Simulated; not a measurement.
Valence configurations of No (all share [Rn]). Method: Dirac Kohn-Sham, LDA (Slater exchange, Perdew-Wang correlation), spin-unpolarised, spherical densities, finite nucleus; open shells fill j = l - 1/2 first; Fermi nuclear charge, rms radius 5.9 fm (estimated from 0.836 A^(1/3) + 0.57 fm); computed with a radial shooting solver on a logarithmic mesh with Libxc functionals. Energies are relative to 5f14 7s2; eigenvalues in eV.

valence               E (eV)  e(5f5/2)  e(5f7/2)  e(6d3/2)  e(7p1/2)  e(7s1/2)
5f14 7s2               0.000    -7.149    -4.812         -         -    -4.351
5f14 6d0.5 7s1.5       1.823    -7.077    -4.740    -0.752         -    -4.400
5f13.5 7s2 7p0.5       2.418   -10.657    -8.261         -    -1.977    -5.306
5f13.5 6d0.5 7s2       2.502    -9.606    -7.213    -1.323         -    -4.799
5f14 7s1 7p1           3.052    -8.548    -6.207         -    -2.037    -5.188
5f14 6d1 7s1           3.648    -7.065    -4.729    -0.827         -    -4.478
5f13.5 6d1 7s1.5       4.250    -9.344    -6.952    -1.240         -    -4.753
5f14 6d0.5 7s0.5 7p1   4.833    -8.302    -5.963    -1.563    -2.039    -5.139
5f13 7s2 7p1           6.311   -14.260   -11.806         -    -2.496    -6.191
5f14 6d2               7.301    -7.100    -4.765    -0.995         -         -

NIST lists [Rn] 5f14 7s2 as the ground configuration; this level of theory agrees among the configurations tried. The energies are those of spherical spin-averaged densities, not of single terms.

Timing: 10 timed runs behind this needed 0.29 to 0.33 s of wall time each (median 0.31 s), on one thread (processor not recorded).
